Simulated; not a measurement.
Species: the actinium ion Ac9+. Configuration: [Hg]. Calculated with a radial shooting solver on a logarithmic mesh with Libxc functionals: Dirac Kohn-Sham, relativistic LDA (MacDonald-Vosko exchange, VWN5 correlation), spin-unpolarised, spherical densities, finite nucleus; Fermi nuclear charge, rms radius 5.6697 fm.

Unscreened Slater integrals over Kohn-Sham orbitals (eV). Large and small components are both included. Empty in this configuration: 6p1/2.

integral,value
"F0(6s1/2,6s1/2)",16.656
"F0(6s1/2,5d5/2)",19.239
"G2(6s1/2,5d5/2)",3.7189
"F0(6s1/2,5d3/2)",19.357
"G2(6s1/2,5d3/2)",3.4037
"F0(6s1/2,5p3/2)",19.813
"G1(6s1/2,5p3/2)",2.0757
"F0(6s1/2,6p1/2)",16.039
"G1(6s1/2,6p1/2)",11.124
"F0(5d5/2,5d5/2)",25.670
"F2(5d5/2,5d5/2)",13.665
"F4(5d5/2,5d5/2)",9.3111
"F0(5d5/2,5d3/2)",26.023
"F2(5d5/2,5d3/2)",13.831
"G2(5d5/2,5d3/2)",13.796
"G4(5d5/2,5d3/2)",9.4024
"F0(5d5/2,5p3/2)",27.410
"F2(5d5/2,5p3/2)",14.408
"G1(5d5/2,5p3/2)",18.068
"G3(5d5/2,5p3/2)",11.399
"F0(5d5/2,6p1/2)",18.197
"G3(5d5/2,6p1/2)",2.6181
"F0(5d3/2,5d3/2)",26.397
"F2(5d3/2,5d3/2)",14.033
"F0(5d3/2,5p3/2)",27.865
"F2(5d3/2,5p3/2)",14.746
"G1(5d3/2,5p3/2)",18.666
"G3(5d3/2,5p3/2)",11.784
"F0(5d3/2,6p1/2)",18.298
"G1(5d3/2,6p1/2)",2.6433
"F0(5p3/2,5p3/2)",29.666
"F2(5p3/2,5p3/2)",16.018
"F0(5p3/2,6p1/2)",18.688
"G2(5p3/2,6p1/2)",1.6695
"F0(6p1/2,6p1/2)",15.508

Run time: the run behind this needed 0.15 s of wall time on one thread (processor not recorded).
